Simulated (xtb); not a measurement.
AlCl, charge -1, doublet, geometry from GFN2-xTB (such geometries of metal compounds can be far from the true shape) (a state made from the parent by changing its charge; the spin is typed, not shown lowest); GFN2-xTB with ALPB(water) (xtb).

This input is right and runs as meant.

xtb was given this input:
```
$ xtb mol.xyz --gfn 2 --chrg -1 --uhf 1 --alpb water --json

# file mol.xyz
2

Al    -0.00000000    -0.00000000    -1.40501930
Cl     0.00000000     0.00000000     1.07442652
```

It converges to -5.81334 Eh.

Edit:
```diff
-Cl     0.00000000     0.00000000     1.07442652
+Cl    0,00000000    0.00000000    1.07442652
```

Task: Predict the outcome of the edited job.

Result: A coordinate of atom 2 has a decimal comma. The program accepts it and gives the same energy as the correct input, -5.81334 Eh, so here the slip does no harm.

Edit:
```diff
-$ xtb mol.xyz --gfn 2 --chrg -1 --uhf 1 --alpb water --json
+$ xtb mol.xyz --gfn 2 --chrg -1 --uhf 1 --alpb water --charge=0 --json
```

Task: What happens when this is run?

Result: An option is misspelt. The program ignores the option; the run is otherwise unchanged.

Edit:
```diff
-Cl     0.00000000     0.00000000     1.07442652
+CI    0.00000000    0.00000000    1.07442652
```

Task: What happens when this is run?

Result: The element symbol of atom 2 was typed as CI. The program stops before any SCF cycle: `-1- Error: Cannot map symbol to atomic number`.

Edit:
```diff
-Cl     0.00000000     0.00000000     1.07442652
+Cl    0.00000000    0.00000000
```

Task: What happens when this is run?

Result: The z coordinate of atom 2 was lost. The program stops before any SCF cycle: `-1- Error: Could not parse coordinates from xyz file`.
